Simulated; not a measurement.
Results of a calculation; reference values are marked as such.
Tc2+, configuration [Kr] 4d5 (the NIST ground configuration).

Code: a radial shooting solver on a logarithmic mesh with Libxc functionals. Model: Dirac Kohn-Sham, exchange-only LDA, spin-unpolarised, spherical densities, finite nucleus; open shells fill j = l - 1/2 first; Fermi nuclear charge, rms radius 4.4112 fm.

Energy parts (hartree):
| part | energy |
|---|---|
| total | -4277.11558 |
| kinetic | 4444.44918 |
| electron-nucleus | -10322.54691 |
| Hartree | 1720.68089 |
| exchange | -119.69874 |

Orbitals (lengths in bohr, moments of r in powers of bohr; <r^-3> diverges for s and p1/2):
1s1/2: occ. 2; eigenvalue (hartree) -765.9545; <r> 0.03432; <r^4> 6.543e-06; small-component weight 2.46e-02
2s1/2: occ. 2; eigenvalue (hartree) -109.7252; <r> 0.1494; <r^4> 0.001200; small-component weight 5.06e-03
2p1/2: occ. 2; eigenvalue (hartree) -101.2896; <r> 0.1272; <r^4> 0.0007928; small-component weight 5.08e-03
2p3/2: occ. 4; eigenvalue (hartree) -96.95158; <r^-3> 2590; <r> 0.1318; <r^4> 0.0008925; small-component weight 4.90e-03
3s1/2: occ. 2; eigenvalue (hartree) -19.52701; <r> 0.4161; <r^4> 0.06092; small-component weight 1.36e-03
3p1/2: occ. 2; eigenvalue (hartree) -16.28268; <r> 0.4097; <r^4> 0.06235; small-component weight 1.31e-03
3p3/2: occ. 4; eigenvalue (hartree) -15.55695; <r^-3> 439.3; <r> 0.4203; <r^4> 0.06879; small-component weight 1.27e-03
3d3/2: occ. 4; eigenvalue (hartree) -9.79366; <r^-3> 64.92; <r> 0.3974; <r^4> 0.06934; small-component weight 1.15e-03
3d5/2: occ. 6; eigenvalue (hartree) -9.65406; <r^-3> 61.74; <r> 0.4009; <r^4> 0.07157; small-component weight 1.14e-03
4s1/2: occ. 2; eigenvalue (hartree) -3.23331; <r> 1.058; <r^4> 2.438; small-component weight 3.22e-04
4p1/2: occ. 2; eigenvalue (hartree) -2.28197; <r> 1.151; <r^4> 3.666; small-component weight 2.74e-04
4p3/2: occ. 4; eigenvalue (hartree) -2.17215; <r^-3> 66.50; <r> 1.182; <r^4> 4.078; small-component weight 2.61e-04
4d3/2: occ. 4; eigenvalue (hartree) -0.78704; <r^-3> 5.367; <r> 1.629; <r^4> 19.12; small-component weight 1.44e-04
4d5/2: occ. 1; eigenvalue (hartree) -0.77583; <r^-3> 5.060; <r> 1.646; <r^4> 19.91; small-component weight 1.42e-04

The highest occupied level is 4d5/2 at -21.111 eV. The density falls to 0.001 e/bohr^3 at r = 3.58 bohr.

The calculation behind this took 0.1 s of wall time on one thread (processor not recorded).
